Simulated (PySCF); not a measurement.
Vertical ionisation energy: calculation against experiment

Computed at ωB97X-D3(BJ)/ma-def2-TZVP // PBE0-D3(BJ)/def2-SVP with PySCF (density fitting, grid level 2). ωB97X-D3(BJ) is ωB97X-V with D3(BJ) in place of VV10.

```tsv
molecule	computed / eV	measured / eV	difference
Brc1ccc(Br)cc1 (C6H4Br2)	8.98	8.91	0.07
3-bromo-1-methyl-1H-1,2,4-triazole, Cn1cnc(Br)n1 (C3H4BrN3)	9.53	9.55	-0.02
ethanimine, CC=N (C2H5N)	10.26	10.20	0.06
3-butenenitrile, C=CCC#N (C4H5N)	10.66	10.55	0.11
[SiH3]Cl (ClH3Si)	11.80	11.61	0.19
```

Measured values: NIST Chemistry WebBook, evaluated or the median of agreeing entries (photoelectron band maxima). Mean signed difference 0.08 eV, mean absolute 0.09 eV, over these rows.

Problem. What do calculation and experiment give for methylenecyclopropane, `C=C1CC1` (C4H6)?

Solution. Computed 9.71 eV, measured 9.59 eV.

Timing: 6 timed runs behind this (inputs of 5 to 12 atoms) took 69 s to 45 min of wall time each (median 8.4 min), on one thread of various Arm Neoverse and Intel Xeon processors. The hosts were shared with other jobs, which can slow a run.
